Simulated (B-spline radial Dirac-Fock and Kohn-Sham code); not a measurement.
## Cf³⁺: non-radiative channels of the 2p3/2 vacancy

System: californium as Cf³⁺, 1s2 2s2 2p6 3s2 3p6 3d10 4s2 4p6 4d10 4f14 5s2 5p6 5d10 5f9 6s2 6p6.

Model: a relativistic independent-particle model: LDA orbitals of the hole state, radiative multipoles to third order, Auger rates from the Coulomb interaction with a continuum orbital, Dirac-Fock energies. Program: a B-spline atomic structure program. Kinetic energies are configuration averages from the vacuum level; the two-hole energies are estimated from single-hole states.

```tsv
transition	kinetic energy (eV)	width (meV)	share (%)
L3-M1M3	7891.8	155	3.1
L3-M2M3	8291.6	267	5.4
L3-M3M3	9525.2	285	5.8
L3-M3M4	10157.8	326	6.6
L3-M3M5	10402.3	400	8.1
L3-M4M5	11023.0	863	17.5
L3-M5M5	11264.4	531	10.8
L3-M4N5	14396.5	143	2.9
L3-M5N4	14572.3	174	3.5
L3-M5N5	14635.0	203	4.1
```

The listed channels hold 68 % of the non-radiative rate. Summed by principal shells, of 4.93 eV in all: LMM 62.0 %, LMN 27.7 %, LMO 5.7 %, LNN 2.8 %, LNO 1.2 %, LMP 0.4 %.

Values without a named source are computed, but for edge energies of neutral atoms, which are taken from tables.
